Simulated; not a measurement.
Basis sets compared for cis-Ti(THF)2F4 (C8H16F4O2Ti). Charge 0, multiplicity 1. Geometry PBE-D4/def2-SVP. The program on 2 threads of AMD EPYC 7R13 on a shared host and a share (18 GiB) of an NVIDIA H100 80GB HBM3; times are rough, and most runs start from earlier orbitals.

Cartesian coordinates in Å:
```
C -0.4877 0.5713 2.1508
C -0.5908 1.9019 2.8931
C -1.7906 2.5605 2.1976
C -1.5659 2.1677 0.7402
C 1.4348 -0.1485 -1.7638
C 2.7007 -0.9606 -2.0287
C 2.1573 -2.3963 -2.0493
C 1.1292 -2.3620 -0.9220
F -1.8702 -2.0195 -1.8489
F -3.2923 -0.2832 -0.2569
F -1.2554 0.6566 -1.7663
F -1.2130 -1.7614 0.7611
O -0.9408 0.8603 0.8044
O 0.6051 -1.0096 -0.9442
Ti -1.6290 -0.7280 -0.6639
H 0.5398 0.1620 2.0839
H -1.1427 -0.2135 2.5820
H -0.7313 1.7668 3.9833
H 0.3258 2.5097 2.7410
H -2.7397 2.1200 2.5677
H -1.8417 3.6571 2.3422
H -2.4951 2.0724 0.1475
H -0.8768 2.8641 0.2149
H 1.6030 0.7937 -1.2056
H 0.8790 0.0965 -2.6921
H 3.2025 -0.6643 -2.9704
H 3.4296 -0.8349 -1.2006
H 1.6538 -2.6037 -3.0164
H 2.9356 -3.1686 -1.8950
H 0.2809 -3.0585 -1.0599
H 1.5860 -2.5481 0.0743
```

Single mean-field runs in def2-TZVP are fitted with def2-universal-jkfit.

Binding counts from free atoms (C triplet, F doublet, O triplet, Ti triplet, H doublet) in the same basis, without a counterpoise term.

```json
{"level": "HF/STO-3G", "functions": "104", "energy (Eh)": "-1688.7499", "HOMO (eV)": "-8.98", "LUMO (eV)": "10.87", "binding per atom (eV)": "4.02", "wall time": "4.1 s"}
{"level": "PBE-D4/def2-SVP", "functions": "307", "energy (Eh)": "-1712.1780", "HOMO (eV)": "-6.33", "LUMO (eV)": "-2.59", "binding per atom (eV)": "4.57", "wall time": "5.5 s"}
{"level": "PBE0-D4/def2-SVP", "functions": "307", "energy (Eh)": "-1712.2237", "HOMO (eV)": "-8.04", "LUMO (eV)": "-1.88", "binding per atom (eV)": "4.44", "wall time": "5.5 s"}
```

**Question.** Estimate the rows for HF/def2-TZVP, PBE-D4/def2-TZVP (with forces), PBE0-D4/def2-TZVP.

**Answer.** 
```csv
level,functions,energy (Eh),HOMO (eV),LUMO (eV),binding per atom (eV),wall time
HF/def2-TZVP,575,-1708.7802,-12.22,2.71,3.13,6.5 s
PBE-D4/def2-TZVP (with forces),575,-1713.2922,-6.50,-2.81,–,8 s
PBE0-D4/def2-TZVP,575,-1713.3303,-8.13,-1.89,4.38,11 s
```
